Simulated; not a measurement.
Someone proposes this structure and relaxes it. C2H8GaN (intended: SMILES [CH3][GaH][CH2]N), flat 2D drawing with 0.05 A of noise.

```xyz
12

C      2.1362    -0.3649    -0.1141
Ga     0.7466     0.8008    -0.0062
C     -0.9314     0.2370     0.0300
N     -2.6056    -0.3308     0.0050
H      1.4903    -1.2794     0.0573
H      2.9615     0.3949    -0.1145
H      2.9652    -1.1524     0.0717
H      1.0865     2.3565     0.0104
H     -1.2628     1.1974    -0.0065
H     -0.5204    -0.7671     0.0107
H     -2.7020    -1.4192     0.0721
H     -3.3641     0.3273    -0.0159
```
Charge 0, spin multiplicity 1.

Method: B3LYP (VWN5)/def2-TZVP, restricted.

After 41 energy evaluations the energy has fallen by 225.3 kcal/mol and the intended bonds are there. The end point (C1): minimum.

Final geometry:
```xyz
12

C      2.0583    -0.4937     0.1297
Ga     0.5049     0.7479     0.0346
C     -1.2478     0.2473    -0.8009
N     -2.0906    -0.2717     0.3085
H      1.8797    -1.4325    -0.3955
H      2.9308    -0.0111    -0.3202
H      2.3170    -0.7123     1.1684
H      0.5215     2.0620     0.9233
H     -1.7721     1.0843    -1.2618
H     -1.1668    -0.5329    -1.5582
H     -1.7013    -1.1050     0.7343
H     -2.2338     0.4178     1.0379
```

Another start of this set ends 3.21 kcal/mol lower at this level (bonds 2 C–Ga, 5 C–H, 1 C–N, 1 Ga–H, 1 Ga–N, 2 H–N; C1). Bonds are judged by distance (1.2 times the sum of covalent radii, 1.32 for bridging hydrogen, 1.5 where pieces are held stiffly; atoms across a flat four-ring of two O, N, S or halogen bridges, and doubly bridged s-block atoms, are not joined).
